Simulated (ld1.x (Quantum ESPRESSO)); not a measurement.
Scattering properties, PAW potential for Fe (Z = 26)

Fe, PAW, made with ld1.x (Quantum ESPRESSO) 7.5 (LDA (PZ), scalar-relativistic). Core [Ne] 3s2, reference 3p6 3d6 4s2 4p0. Waves: 4s (bound): rcut 2.00, rcutus 2.15 bohr; 4s channel at 1.4 Ry: rcut 2.00, rcutus 2.15 bohr; 3p (bound): rcut 1.25, rcutus 1.50 bohr; 4p (bound, empty): rcut 1.25, rcutus 1.50 bohr; 3d (bound): rcut 1.10, rcutus 1.55 bohr; 3d channel at 2.65 Ry: rcut 1.10, rcutus 1.55 bohr. Local part: all-electron potential smoothed inside 1.15 bohr (lloc = -1). Core correction: Bessel-smoothed model core inside 1.25 bohr. Augmentation charge: PSQ, inside the norm-conserving radii.

The phase is arctan(r·u′/u) with u = r·R(r), unwrapped; energies in Ry, scanned from -6 to 5 Ry. A pole is an energy at which the radial function vanishes at the test radius. The pseudo phase is shifted by a multiple of π to meet the all-electron one at the reference energy, and phase errors are pseudo minus all-electron; the curves can meet again beyond the range given. Levels narrower than the energy grid can be missing from the lists of poles.

| channel | radius (bohr) | reference energy (Ry) | poles, all-electron | poles, pseudo | unbroken range about the reference energy with phases within 0.05 rad | phase error 1 Ry above the reference energy (rad) |
| --- | --- | --- | --- | --- | --- | --- |
| s | 2.37 | -0.40 | 2.34 | 2.34 | the whole range | -0.000 |
| p | 2.37 | -0.11 | -4.37, 3.45 | -4.37, -0.52, 1.59 | -0.4 to 0.2 | -0.326 |
| d | 2.37 | -0.57 | -0.37 | -0.37 | the whole range | -0.001 |

Note: ghost state, extra bound levels that the all-electron valence spectrum of the same l lacks: s at -108.1 eV (p not tested). A true bound ghost makes a file unfit for plane-wave use. Its overlap operator is not positive definite in a basis up to 400 Ry (lowest eigenvalue p -46.52), so the file is unfit for use: the generalised eigenproblem breaks down once the basis is large enough, and its test numbers describe a broken file.

Phases in the d channel:

```tsv
E (Ry)	all-electron	pseudo
-6.00	1.400	1.400
-5.74	1.397	1.397
-5.48	1.393	1.393
-5.22	1.388	1.388
-4.96	1.384	1.384
-4.70	1.379	1.379
-4.44	1.373	1.373
-4.18	1.367	1.367
-3.92	1.361	1.361
-3.66	1.353	1.353
-3.40	1.345	1.345
-3.14	1.336	1.336
-2.88	1.325	1.325
-2.62	1.313	1.313
-2.36	1.298	1.298
-2.10	1.280	1.279
-1.84	1.256	1.255
-1.58	1.222	1.222
-1.32	1.170	1.169
-1.06	1.063	1.062
-0.80	0.668	0.667
-0.54	-1.215	-1.215
-0.28	-1.650	-1.650
-0.02	-1.774	-1.774
0.24	-1.849	-1.850
0.50	-1.916	-1.917
0.76	-1.988	-1.990
1.02	-2.079	-2.080
1.28	-2.205	-2.207
1.54	-2.397	-2.399
1.80	-2.706	-2.708
2.06	-3.165	-3.167
2.32	-3.652	-3.653
2.58	-4.002	-4.002
2.84	-4.218	-4.218
3.10	-4.354	-4.354
3.36	-4.446	-4.447
3.62	-4.512	-4.513
3.88	-4.561	-4.563
4.14	-4.601	-4.603
4.40	-4.633	-4.636
4.66	-4.661	-4.665
4.92	-4.685	-4.690
```

Run time: the run behind this needed 1.8 s (wall time) on one thread (processor not recorded).
